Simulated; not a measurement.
Reactions of `[Cl][Ga]([Cl])[Br]`.

Program: an electronic-structure code. Geometries: PBE0-D4/def2-TZVP. ΔE: electronic, gas phase. CCSD(T)/CBS is the MP2 limit (def2-TZVPP, def2-QZVPP) plus CCSD(T) − MP2 in def2-TZVPP, frozen cores. This one scheme is used for every species, atoms too. Functionals use def2-TZVPP. B3LYP here is the variant with VWN-RPA as its local correlation; programs differ in this. Open shells (•) are unrestricted, without spin–orbit coupling. Spin–orbit coupling would lower the free atoms: a little for Cl. Bonds to Br, Ga, Ge are less sure, by a few kJ/mol each and by 10 to 20 or more in all where they break to atoms, as the def2 sets lack core-valence functions. Scalar relativity is left out up to krypton. One conformer a species, not always the lowest.

```tsv
reaction	CCSD(T)/CBS(def2) (kJ/mol)
`[Cl][Ga]([Cl])[Br]` + HBr → `[Cl][Ga]([Br])[Br]` + HCl	-13
`[Cl][Ga]([Cl])[Br]` + H–F → `[F][Ga]([Cl])[Br]` + HCl	?
`[Cl][Ga]([Cl])[Br]` + `C#[C][Ga]([F])[F]` → `C#[C][Ga]([Cl])[Cl]` + `[F][Ga]([F])[Br]`	6
`[Cl][Ga]([Cl])[Br]` + `C[Si](C)(C)C` → `C[Si](C)(C)[Ga]([Cl])[Cl]` + `CBr`	?
`[Cl][Ga]([Cl])[Br]` → Cl• + `[Cl][Ga][Br]`•	425
`[Cl][Ga]([Cl])[Br]` + `N=C=O` → `O=C=[N][Ga]([Cl])[Cl]` + HBr	47
`[Cl][Ga]([Cl])[Br]` + `[CH3][Ge]([F])([F])[SiH3]` → `[SiH3][Ga]([Cl])[Cl]` + `[CH3][Ge]([F])([F])[Br]`	?
`[Cl][Ga]([Cl])[Br]` + `O=C/C=C\O` → `[Cl][Ga-]1([Cl])[O]C=CC=[O+]1` + HBr	-45
`[Cl][Ga]([Cl])[Br]` + H₂S → `[SH][Ga]([Cl])[Cl]` + HBr	28
`[Cl][Ga]([Cl])[Br]` + `[SiH3]Br` → `[Cl][Ga]([Br])[Br]` + `[SiH3]Cl`	-14
```

Task: Fill in the missing values. (Best estimate.)

Result: the program gave: `[Cl][Ga]([Cl])[Br]` + H–F → `[F][Ga]([Cl])[Br]` + HCl: +38.7 kJ/mol; `[Cl][Ga]([Cl])[Br]` + `C[Si](C)(C)C` → `C[Si](C)(C)[Ga]([Cl])[Cl]` + `CBr`: +139.3 kJ/mol; `[Cl][Ga]([Cl])[Br]` + `[CH3][Ge]([F])([F])[SiH3]` → `[SiH3][Ga]([Cl])[Cl]` + `[CH3][Ge]([F])([F])[Br]`: +15.2 kJ/mol.

Largest T1 diagnostic: 0.018, for `O=C/C=C\O`.

Wall-clock times of runs on species here (2 to 17 atoms): PBE0-D4/def2-TZVPP single point (24 runs), 0.15 to 8 s each on 2 to 4 threads, plus one NVIDIA H100 GPU for 3 of the runs; PBE0-D4/def2-TZVP vibrational analysis (22 runs), 1.2 s to 4.7 min each on 2 to 4 threads, plus one NVIDIA H100 GPU for 4 of the runs. They ran on various AMD EPYC and Arm Neoverse processors (where recorded). Some hosts and some GPUs were shared, so the times are rough. The program was a development build.
